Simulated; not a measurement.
The rutherfordium ion Rf10+, 94 electrons, occupied as [Rn] 5f8 (the NIST ground configuration). Method: Dirac Kohn-Sham, PBE, spin-unpolarised, spherical densities, point nucleus; open shells are shared between the two j in proportion to 2j + 1; speed of light set to 1370.36 atomic units (10 times the physical value, a model run); computed with a radial shooting solver on a logarithmic mesh with Libxc functionals.

Radial electron density D(r) = 4 pi r^2 rho(r):

r (bohr),D(r) (e/bohr)
0.000863,6.480
0.0009966,8.399
0.001151,10.84
0.001329,13.92
0.001547,18.01
0.001787,22.84
0.002064,28.73
0.002384,35.83
0.002753,44.23
0.003179,53.97
0.003701,65.60
0.004274,77.68
0.004936,90.36
0.005701,103.0
0.006584,114.8
0.007665,125.2
0.008852,132.2
0.01022,135.7
0.01181,135.6
0.01363,132.8
0.01587,128.9
0.01833,127.2
0.02117,130.2
0.02445,139.8
0.02824,155.6
0.03287,175.3
0.03796,191.1
0.04384,198.2
0.05063,194.5
0.05848,183.6
0.06753,174.3
0.07862,175.1
0.0908,186.2
0.1049,197.2
0.1211,194.6
0.1399,174.9
0.1628,149.2
0.188,139.1
0.2172,146.7
0.2508,154.6
0.2896,142.1
0.3372,106.3
0.3894,72.30
0.4497,56.79
0.5194,57.36
0.5998,58.40
0.6983,49.74
0.8064,36.18
0.9314,24.98
1.076,18.31
1.242,13.76
1.435,9.247
1.67,4.797
1.929,1.947
2.228,0.5813
2.572,0.1221
2.971,0.01710
3.459,0.001305

D(r) has 5 maxima, at r = 0.0109, 0.0449, 0.111, 0.251, 0.572 bohr, and minima at 0.0182, 0.0720, 0.188, 0.476 bohr, inside which lie 1.88, 11.33, 31.36, 62.20 electrons.

Cost: the calculation behind this took 0.2 s of wall time on one thread (processor not recorded).
